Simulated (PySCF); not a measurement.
1-chloro-1-methylcyclopropane (C₄H₇Cl), SMILES CC1(Cl)CC1. Atoms are numbered in the order given.

```xyz
12

C      1.6475     0.4972     0.0000
C      0.1663     0.2510     0.0000
Cl    -0.2264    -1.4835     0.0000
C     -0.7685     1.1421    -0.7532
C     -0.7685     1.1421     0.7532
H      2.1162     0.0561    -0.8923
H      1.8503     1.5789     0.0000
H      2.1162     0.0561     0.8923
H     -1.6135     0.6716    -1.2607
H     -0.3341     1.9960    -1.2814
H     -1.6135     0.6716     1.2607
H     -0.3341     1.9960     1.2814
```
Charge 0, spin multiplicity 1.

Geometry optimised at PBE0-D3(BJ)/def2-SVP.

Method: PySCF with PBE0/def2-TZVP.

Atomic charges (e):

| atom | Mulliken | Löwdin | IAO | meta-Löwdin |
|---|---|---|---|---|
| C1 | -0.37 | -0.29 | -0.42 | -0.34 |
| C2 | 0.17 | -0.54 | 0.04 | 0.07 |
| Cl3 | -0.16 | 0.33 | -0.11 | -0.13 |
| C4 | -0.27 | -0.22 | -0.30 | -0.25 |
| C5 | -0.27 | -0.22 | -0.30 | -0.25 |
| H6 | 0.13 | 0.13 | 0.15 | 0.12 |
| H7 | 0.12 | 0.13 | 0.15 | 0.12 |
| H8 | 0.13 | 0.13 | 0.15 | 0.12 |
| H9 | 0.14 | 0.14 | 0.17 | 0.14 |
| H10 | 0.12 | 0.14 | 0.15 | 0.12 |
| H11 | 0.14 | 0.14 | 0.17 | 0.14 |
| H12 | 0.12 | 0.14 | 0.15 | 0.12 |

Computed Mayer and Wiberg (Löwdin basis) orders of the bonds:
```
bond    Mayer  Wiberg
------  -----  ------
C1–C2    0.98    1.27
C2–Cl3   1.01    1.54
C2–C4    0.96    1.23
C2–C5    0.96    1.23
C4–C5    0.99    1.28
C1–H6    0.97    0.89
C1–H7    0.95    0.88
C1–H8    0.97    0.89
C4–H9    0.95    0.86
C4–H10   0.95    0.86
C5–H11   0.95    0.86
C5–H12   0.95    0.86
```
